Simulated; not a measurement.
Correlation energies from several functionals, in hartree. Species: P5+ [Ne]; Bh [Rn] 5f14 6d5 7s2; Zn26+ [He] 2s2; H 1s1; Os3+ [Xe] 4f14 5d5. All-electron calculation, non-relativistic Kohn-Sham, PBE, spin-polarised, spherical densities, point nucleus. Program: a radial shooting solver on a logarithmic mesh with Libxc functionals. Every spin shell is full or empty, so the densities are truly spherical. Functionals are evaluated on that one density, not self-consistently.

functional       P5+       Bh     Zn26+           H     Os3+
PW92        -0.90226  -11.543  -0.46174   -0.021956  -7.6545
VWN5        -0.90690  -11.588  -0.46352   -0.021915  -7.6869
PZ          -0.89988  -11.554  -0.46254   -0.022096  -7.6538
Chachiyo    -0.88780  -11.424  -0.45770   -0.021983  -7.5664
PBE         -0.39577  -6.9788  -0.11122  -0.0057073  -4.4717
PBEsol      -0.46731  -7.7625  -0.14049  -0.0076592  -5.0090
LYP         -0.43552  -5.9078  -0.14086           0  -3.9629
P86         -0.45633  -7.8097  -0.27308  -0.0023858  -5.0197
PW91        -0.44222  -7.4601  -0.14665  -0.0063223  -4.8048
AM05        -0.81514  -10.947  -0.40532   -0.019181  -7.2119
OP (B88)    -0.44227  -5.8187  -0.16647           0  -3.8815
TPSS        -0.39921  -6.9725  -0.11351           0  -4.4674
r2SCAN      -0.38769  -7.0528  -0.11984           0  -4.5184

Time and hardware: 5 timed runs behind this took 0.11 to 0.53 s of wall time each (median 0.16 s), on one thread (processor not recorded).
